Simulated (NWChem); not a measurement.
```
               SMILES   formula       geometry optimised at
-  ------------------  --------  --------------------------
A          C1=NCN=CO1   C3H4N2O               PBE0/def2-SVP
B  [SiH2]1N=CO[SiH2]1  CH5NOSi2  B3LYP/6-31G* (spherical d)
C          [SeH][Se]O    H2Se2O               PBE0/def2-SVP
D          S[SiH](S)S    SiH4S3         PBE-D3(BJ)/def2-SVP
```

Q: Rank by dipole moment, lowest first, as NWChem gives it at revPBE/6-31G*. Flexible species stand in one conformer each, which need not be the lowest.

A: C (0.75 D), A (1.08 D), B (1.40 D), D (2.46 D)
